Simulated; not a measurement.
Am38+, configuration [Kr] 4d10 4f11. Method: scalar-relativistic Kohn-Sham, PBEsol, spin-polarised, spherical densities, finite nucleus; open shells are filled with parallel spins first (spin-orbit coupling, left out, can overturn this in heavy ions); Fermi nuclear charge, rms radius 5.9048 fm; computed with a radial shooting solver on a logarithmic mesh with Libxc functionals.

X-ray form factor f0, the Fourier transform of the density (f0(0) = 57):

| sin(theta)/lambda (1/angstrom) | f0 (electrons) |
|---|---|
| 0.05 | 56.931 |
| 0.1 | 56.726 |
| 0.15 | 56.385 |
| 0.2 | 55.914 |
| 0.25 | 55.316 |
| 0.3 | 54.598 |
| 0.4 | 52.832 |
| 0.5 | 50.684 |
| 0.6 | 48.233 |
| 0.8 | 42.770 |
| 1 | 37.107 |
| 1.25 | 30.561 |
| 1.5 | 25.180 |
| 2 | 18.268 |

Cost: the calculation behind this took 0.19 s of wall time on one thread (processor not recorded).
